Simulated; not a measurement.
Rn V, 82 electrons, occupied as [Hg] 6p2. All-electron calculation, Dirac Kohn-Sham, PBEsol, spin-unpolarised, spherical densities, point nucleus; open shells are shared between the two j in proportion to 2j + 1. Program: a radial shooting solver on a logarithmic mesh with Libxc functionals.

Spin-orbit splittings of the eigenvalues, e(l+1/2) - e(l-1/2), with zeta = 2 splitting/(2l+1) and mean radii in bohr:

| shell | occ. | splitting (eV) | zeta (eV) | <r> j=l-1/2 | <r> j=l+1/2 |
|---|---|---|---|---|---|
| 2p | 6 | 2750 | 1834 | 0.05103 | 0.06046 |
| 3p | 6 | 622.0 | 414.7 | 0.1533 | 0.1704 |
| 3d | 10 | 130.2 | 52.08 | 0.1475 | 0.1526 |
| 4p | 6 | 156.5 | 104.3 | 0.3563 | 0.3916 |
| 4d | 10 | 29.14 | 11.66 | 0.3924 | 0.4034 |
| 4f | 14 | 7.045 | 2.013 | 0.4043 | 0.4101 |
| 5p | 6 | 32.88 | 21.92 | 0.8104 | 0.8940 |
| 5d | 10 | 4.505 | 1.802 | 1.048 | 1.080 |
| 6p | 2 | 5.345 | 3.563 | 1.949 | 2.138 |

Run time: the run behind this took 0.18 s on one thread (processor not recorded).
